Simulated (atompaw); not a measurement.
antimony PAW (atompaw): all-electron and pseudo phase curves

antimony (Sb), PAW, made with atompaw 4.2.0.5 (PBE, non-relativistic). Core [Ar] 3d10 4s2, reference 4p6 4d10 5s2 5p3. Waves: 5s (bound): rc 1.65 bohr; 5s channel at 0.45 Ry: rc 1.65 bohr; 4p (bound): rc 1.40 bohr; 5p (bound): rc 1.65 bohr; 4d (bound): rc 1.30 bohr; 4d channel at -2.25 Ry: rc 1.30 bohr. Local part: troulliermartins scheme with l = 3 at 0 Ry, radius 1.45 bohr. Core correction: smooth core density matched at 1.60 bohr. Augmentation charge: sinc compensation charge, radius 1.55 bohr; PAW radius 1.65 bohr; waves and projectors: custom polynom2 7 10 vanderbiltortho.

The phase is arctan(r·u′/u) with u = r·R(r), unwrapped; energies in Ry, scanned from -9 to 5 Ry. A pole is an energy at which the radial function vanishes at the test radius. The pseudo phase is shifted by a multiple of π to meet the all-electron one at the reference energy, and phase errors are pseudo minus all-electron; the curves can meet again beyond the range given. Levels narrower than the energy grid can be missing from the lists of poles.

| channel | radius (bohr) | reference energy (Ry) | poles, all-electron | poles, pseudo | unbroken range about the reference energy with phases within 0.05 rad | phase error 1 Ry above the reference energy (rad) |
| --- | --- | --- | --- | --- | --- | --- |
| s | 1.66 | -0.87 | none | none | the whole range | +0.000 |
| p | 1.66 | -0.36 | -6.92 | -6.92 | below 1.9 | -0.003 |
| d | 1.66 | -2.59 | -1.70 | -1.70 | the whole range | +0.000 |

Note: ghost state, extra bound levels that the all-electron valence spectrum of the same l lacks: s at -166.3 eV. A true bound ghost makes a file unfit for plane-wave use.

Phases in the s channel:

```json
{"E (Ry)": "-9.00", "all-electron": "1.424", "pseudo": "1.385"}
{"E (Ry)": "-8.52", "all-electron": "1.397", "pseudo": "1.374"}
{"E (Ry)": "-8.04", "all-electron": "1.377", "pseudo": "1.362"}
{"E (Ry)": "-7.56", "all-electron": "1.361", "pseudo": "1.350"}
{"E (Ry)": "-7.08", "all-electron": "1.345", "pseudo": "1.338"}
{"E (Ry)": "-6.60", "all-electron": "1.330", "pseudo": "1.325"}
{"E (Ry)": "-6.12", "all-electron": "1.314", "pseudo": "1.310"}
{"E (Ry)": "-5.64", "all-electron": "1.297", "pseudo": "1.294"}
{"E (Ry)": "-5.16", "all-electron": "1.278", "pseudo": "1.276"}
{"E (Ry)": "-4.68", "all-electron": "1.256", "pseudo": "1.255"}
{"E (Ry)": "-4.20", "all-electron": "1.231", "pseudo": "1.230"}
{"E (Ry)": "-3.72", "all-electron": "1.202", "pseudo": "1.201"}
{"E (Ry)": "-3.24", "all-electron": "1.166", "pseudo": "1.166"}
{"E (Ry)": "-2.76", "all-electron": "1.122", "pseudo": "1.122"}
{"E (Ry)": "-2.28", "all-electron": "1.065", "pseudo": "1.065"}
{"E (Ry)": "-1.80", "all-electron": "0.991", "pseudo": "0.991"}
{"E (Ry)": "-1.32", "all-electron": "0.888", "pseudo": "0.888"}
{"E (Ry)": "-0.84", "all-electron": "0.742", "pseudo": "0.742"}
{"E (Ry)": "-0.36", "all-electron": "0.527", "pseudo": "0.527"}
{"E (Ry)": "0.12", "all-electron": "0.220", "pseudo": "0.220"}
{"E (Ry)": "0.60", "all-electron": "-0.162", "pseudo": "-0.162"}
{"E (Ry)": "1.08", "all-electron": "-0.530", "pseudo": "-0.530"}
{"E (Ry)": "1.56", "all-electron": "-0.809", "pseudo": "-0.809"}
{"E (Ry)": "2.04", "all-electron": "-1.002", "pseudo": "-1.002"}
{"E (Ry)": "2.52", "all-electron": "-1.133", "pseudo": "-1.134"}
{"E (Ry)": "3.00", "all-electron": "-1.227", "pseudo": "-1.228"}
{"E (Ry)": "3.48", "all-electron": "-1.296", "pseudo": "-1.298"}
{"E (Ry)": "3.96", "all-electron": "-1.349", "pseudo": "-1.351"}
{"E (Ry)": "4.44", "all-electron": "-1.391", "pseudo": "-1.393"}
{"E (Ry)": "4.92", "all-electron": "-1.425", "pseudo": "-1.428"}
```

Time and hardware: the atompaw run behind this needed 1.1 s on one thread (processor not recorded).
